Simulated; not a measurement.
`COB(C)[SiH3]`. Total charge 0; spin multiplicity 1.

Z-matrix (Å, degrees):
```
C
O 1 1.409
H 1 1.092 2 109.0
H 1 1.092 2 108.9 3 -118.5
H 1 1.094 2 112.1 3 120.8
B 2 1.350 1 124.7 3 -119.4
Si 6 2.051 2 122.3 1 -0.1
C 6 1.566 2 117.3 1 179.8
H 7 1.489 6 110.7 2 -178.8
H 7 1.494 6 112.1 2 61.3
H 7 1.494 6 112.5 2 -58.6
H 8 1.092 6 113.0 2 -0.3
H 8 1.096 6 110.4 2 -122.4
H 8 1.096 6 110.4 2 121.7
```

**Question.** List the harmonic frequencies (cm⁻¹, unscaled) at PBE0-D4/def2-TZVP. (An estimate is asked.)

**Answer.** The calculation gave: 53, 79, 101, 172, 194, 244, 307, 409, 504, 554, 566, 812, 852, 883, 937, 949, 1067, 1086, 1186, 1187, 1322, 1377, 1446, 1449, 1479, 1498, 1505, 2189, 2190, 2212, 3031, 3035, 3091, 3114, 3129, 3129.

**Question.** Is this a minimum?

**Answer.** Yes, all 36 modes are real.

**Question.** Give the ideal-gas thermochemistry at 298.15 K and 1 bar (rigid rotor, harmonic oscillator; point group Cs, symmetry number 1).

**Answer.** Zero-point energy 283.1 kJ/mol; H(298) − E = 308.1 kJ/mol; entropy 376.4 J/(mol·K), of which translation 164.7, rotation 113.3, vibration 98.4; G(298) − E = 195.9 kJ/mol. Modes under 100 cm⁻¹ are hindered rotations or soft bends, so the harmonic entropy is rough.

**Question.** Rotational constants (cm⁻¹)?

**Answer.** 0.1317, 0.1033, 0.06039.

Wall-clock times of runs on this molecule (14 atoms): PBE0-D4/def2-TZVP relaxation, 13 s; PBE0-D4/def2-TZVP vibrational analysis, 1.9 min. They ran on 4 threads of Intel Xeon 6975P-C. The hosts were shared with other jobs. The program was a development build.
